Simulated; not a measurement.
Cost against result

Saddle point of C$_{2}$H$_{8}$AlN, closed shell (C₂H₈AlN ([CH3][Al]([CH3])[NH2]) → CH₄AlN ([CH3][Al][NH]) + CH₄; bonds formed: C2–H4; bonds broken: Al1–C2, N3–H4), PBE0-D4/def2-TZVP structure:

Al1  (-0.157, -0.633, -0.266)
C2  (0.425, 0.738, 1.340)
N3  (-0.053, -1.895, 0.844)
H4  (0.278, -0.542, 1.444)
C5  (-0.429, 0.330, -1.933)
H6  (-0.455, 1.383, 1.257)
H7  (1.253, 1.166, 0.765)
H8  (0.737, 0.779, 2.387)
H9  (-0.150, -2.887, 0.979)
H10  (-1.043, 1.223, -1.788)
H11  (-0.928, -0.310, -2.665)
H12  (0.524, 0.649, -2.364)
(Å)

Barriers are electronic and count from the start structure reached by relaxing down the imaginary mode.

Program: an electronic-structure code. Basis: as named in each row. Cores are frozen in the correlated methods. B3LYP uses VWN-RPA correlation. Extrapolation: Hartree–Fock as exp(−7.88 √X), correlation as X^−2.97.

Times are rough, for one single point on 4 threads of a shared host (Intel Xeon Platinum 8488C).

The estimate by CCSD(T) at an estimated basis limit (MP2 extrapolated from triple and quadruple zeta, plus CCSD(T) − MP2 in triple zeta) is 73.48 kcal/mol.

| method | basis | time (s) | barrier (kcal/mol) | method less estimate |
| --- | --- | --- | --- | --- |
| HF | STO-3G | under 1 | 151.91 | 78.43 |
| PBE-D4 | STO-3G | under 1 | 101.95 | 28.46 |
| SPW92 | def2-SVP | under 1 | 61.27 | -12.21 |
| B3LYP-D4 | 6-31G | under 1 | 78.76 | 5.28 |
| PBE0-D4 | def2-SVP | under 1 | 71.96 | -1.52 |
| PBE-D4 | def2-SVP | under 1 | 65.12 | -8.36 |
| SPW92 | def2-TZVPP | 1 | 61.35 | -12.14 |
| PBE-D4 | def2-TZVPP | 1 | 65.22 | -8.26 |
| BLYP-D4 | def2-TZVPP | 1 | 67.77 | -5.71 |
| B3LYP-D4 | def2-TZVPP | 2 | 72.62 | -0.86 |
| PBE0-D4 | def2-TZVPP | 2 | 71.40 | -2.08 |
| BHLYP-D4 | def2-TZVPP | 2 | 79.60 | 6.12 |
| r2SCAN-D4 | def2-TZVPP | 2 | 69.36 | -4.12 |
| CAM-B3LYP-D4 | def2-TZVPP | 2 | 75.15 | 1.67 |
| wB97M-V | def2-SVP | 2 | 74.77 | 1.29 |
| CCSD(T) | def2-SVP | 2 | 75.90 | 2.42 |
| r2SCAN0-D4 | def2-TZVPP | 3 | 73.67 | 0.19 |
| B2PLYP | def2-TZVPP | 4 | 72.81 | -0.67 |
| PBE-QIDH | def2-TZVPP | 4 | 74.20 | 0.72 |
| B97M-V | def2-TZVPP | 4 | 73.75 | 0.27 |
| wB97X-V | def2-TZVPP | 4 | 75.78 | 2.30 |
| wB97M-V | def2-TZVPP | 4 | 74.23 | 0.75 |
| RPA on PBE | def2-TZVPP | 6 | 73.08 | -0.40 |
| MP2 | def2-QZVPP | 15 | 71.39 | -2.09 |
| CCSD(T) | def2-TZVPP | 50 | 74.10 | 0.62 |

All methods are single points on the PBE0-D4 structures.

The T1 diagnostic stays at or below 0.020.

Labels in which every atom is bracketed show which atoms are joined, not bond orders.
